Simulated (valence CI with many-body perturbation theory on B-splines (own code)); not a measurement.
Fm LX: what the settings do

Calculated by configuration interaction combined with many-body perturbation theory (CI+MBPT): five valence electrons over a frozen Dirac-Fock core [Kr], a basis of 6 s, 6 p, 5 d, 5 f, 1 g functions for each j, with the one-electron correlation potential Σ1 (screened to all orders), the two-electron term Σ2, the three-electron term Σ3, Breit, model QED; selected single and double excitations, second order for the rest, scaled by the run's own slope (own B-spline code, finite nucleus).

No measured spectrum was set against this ion. As an estimate, large intervals hold to a few tenths of a per cent, small ones and those within an open d or f shell to about a per cent. Only levels of the ground parity were solved; by the run's estimate the other parity begins above the list, which can be wrong where configurations are misplaced.

The reference run has the lowest level (4d3/2^4 4d5/2) J=5/2 and an ionisation energy of 3811.39 eV. Its largest variational space holds 9998 state functions.

Levels are named by their leading jj configuration (3d3/2^4 stands for four electrons in 3d with j = 3/2), which in mixed levels can hold well under half, so a name can repeat and another be missing. Letters in brackets count levels of one name in rising energy.

```tsv
Level	Reference (cm⁻¹)	Shift (cm⁻¹)
(4d3/2^3 4d5/2^2) J=5/2 [a]	645787	-15
(4d3/2^3 4d5/2^2) J=7/2 [a]	699867	-42
(4d3/2^3 4d5/2^2) J=3/2 [a]	708905	+6.9
(4d3/2^3 4d5/2^2) J=11/2	710873	+27
(4d3/2^3 4d5/2^2) J=9/2	735688	-22
(4d3/2^3 4d5/2^2) J=5/2 [b]	754707	-38
(4d3/2^3 4d5/2^2) J=7/2 [b]	773268	-56
(4d3/2^3 4d5/2^2) J=1/2	777774	+53
(4d3/2^3 4d5/2^2) J=3/2 [b]	865004	+3.1
(4d3/2^2 4d5/2^3) J=5/2 [a]	1338650	-0.7
(4d3/2^2 4d5/2^3) J=7/2 [a]	1383780	-22
(4d3/2^2 4d5/2^3) J=11/2	1389840	+26
```

The ionisation energy moves by +0.0081 eV.

(1) Which of these changes was made?
A. logarithmic knot step 0.27 → 0.4
B. Breit term on → off; QED terms on → off
C. size limit of the variational space 10000 → 6000; box radius (bohr) 2.4888 → 1.89

## Answers

(1) C. size limit of the variational space 10000 → 6000; box radius (bohr) 2.4888 → 1.89.

Time and hardware: 4 timed runs behind this needed 46 to 57 s of wall time each, on one thread of Arm Neoverse V1. The hosts were shared with other jobs.
